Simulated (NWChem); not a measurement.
```
       SMILES  formula  geometry optimised at
-  ----------  -------  ---------------------
A  O=C1CCCCC1   C6H10O          PBE0/def2-SVP
B  S[SiH](S)S   SiH4S3    PBE-D3(BJ)/def2-SVP
C  [BeH][NH2]    BeNH3          PBE0/def2-SVP
D     C#CCCCC    C6H10          PBE0/def2-SVP
```

Task: Rank by dipole moment, lowest first, as NWChem gives it at B3LYP/def2-SVPD. Flexible species stand in one conformer each, which need not be the lowest.

Result: D (0.75 D), C (1.60 D), B (1.92 D), A (3.43 D)
